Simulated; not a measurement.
Species: the californium ion Cf5+. Configuration: [Rn] 5f7. All-electron calculation, Dirac Kohn-Sham, PBE, spin-unpolarised, spherical densities, finite nucleus; open shells fill j = l - 1/2 first; Fermi nuclear charge, rms radius 5.84 fm (estimated from 0.836 A^(1/3) + 0.57 fm). Program: a radial shooting solver on a logarithmic mesh with Libxc functionals.

Normalised radial functions P(r) = r R(r) (large component), r in bohr:

```
   r/bohr * 6p1/2 (the largest magnitude, 1.02, reaches the edge; | marks zero)
 0.001224                             |*
 0.001646                             |*
 0.002196                             |*
 0.002928                             |*
 0.003937                             | *
 0.005251                             | *
 0.007004                             |  *
 0.009416                             |   *
  0.01256                             |   *
  0.01688                             |    *
  0.02252                             |    *
  0.03004                             |   *
  0.04038                             | *
  0.05386                           * |
  0.07184                       *     |
  0.09658                      *      |
   0.1288                           * |
   0.1732                             |      *
    0.231                             |         *
   0.3081                             | *
   0.4142                 *           |
   0.5525                *            |
   0.7428                             |  *
   0.9907                             |                     *
    1.321                             |                          *
    1.777                             |                  *
    2.369                             |       *
     3.16                             | *
    4.249                             *
```

6p1/2: eigenvalue -92.180 eV, 4 radial nodes at r = 0.0468, 0.139, 0.322, 0.714 bohr, <r> = 1.37 bohr, 90 % of the charge inside 1.95 bohr.

The calculation behind this took 0.15 s of wall time on one thread (processor not recorded).
